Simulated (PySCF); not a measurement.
**Exercise with solution: refractive index and permittivity of the vapour**

In(H)(F)2(HOMe) (CH5F2InO), SMILES CO.[InH]([F])[F] (of its parts, which are bonded in the computed structure), neutral, multiplicity 1.

Coordinates come from a r2SCAN-D4/def2-SVP optimisation. The structure was generated by enumeration; whether it is a known compound was not checked. The def2 effective core potentials stand for the cores of In; spin–orbit coupling is left out.

M06-2X/def2-TZVP (PySCF) gives a mean static polarisability of 48.2 bohr³ and a dipole moment of 2.90 D. Take an ideal gas at 298.15 K and 1 bar, whether or not the substance is that volatile.

Task: Work out n − 1 in the optical limit and the static ε − 1.

Result: 
Polarisability volume α' = 48.2 × 0.148185 = 7.14 Å³. Number density N = p/kT = 2.43e-5 Å⁻³.
Dilute limit of Lorentz–Lorenz: n − 1 = 2π N α' = 0.0011.
Orientation term of Debye: μ²/(3kT) = 8.098 Å³ × μ²(D²) = 68.10 Å³.
ε − 1 = 4π N (α' + μ²/3kT) = 0.023. Orientation of the dipole supplies 91 % of the static response; it can't follow optical fields. Vibrational polarisation and dispersion are left out.
